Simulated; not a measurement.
Values are calculated unless marked as measured or tabulated.
Exchange energies: the exact (Fock) value of the Kohn-Sham orbitals and density-functional approximations, in hartree. Species: Rb+ [Kr]; Au [Xe] 4f14 5d10 6s1; H 1s1; Sc9+ [Ne] 3s2; No37+ [Kr] 4d10 4f14 5s2 5p3. Level of theory: non-relativistic Kohn-Sham, PBE, spin-polarised, spherical densities, point nucleus (a radial shooting solver on a logarithmic mesh with Libxc functionals). Every spin shell is full or empty, so the densities are truly spherical. Functionals are evaluated on that one density, not self-consistently.

functional,Rb+,Au,H,Sc9+,No37+
exact,-97.7161,-338.083,-0.306825,-32.8446,-463.128
LDA,-92.357,-325.30,-0.26378,-30.226,-445.73
RPBE,-97.542,-337.46,-0.30702,-32.851,-461.91
PW91,-97.722,-338.37,-0.30270,-32.800,-462.99
WC,-96.770,-336.10,-0.29557,-32.319,-459.97
SOGGA,-95.244,-332.09,-0.28776,-31.682,-454.76
B86b,-97.760,-338.22,-0.30468,-32.870,-462.81
EV93,-97.656,-336.49,-0.32003,-33.251,-460.90
APBE,-98.109,-339.06,-0.30657,-33.037,-463.89
Tao-Mo,-97.046,-335.39,-0.30777,-32.773,-458.96
MVS,-97.765,-338.42,-0.30759,-32.714,-462.98

Time and hardware: 5 timed runs behind this took 0.1 to 0.43 s of wall time each (median 0.25 s), on one thread (processor not recorded).
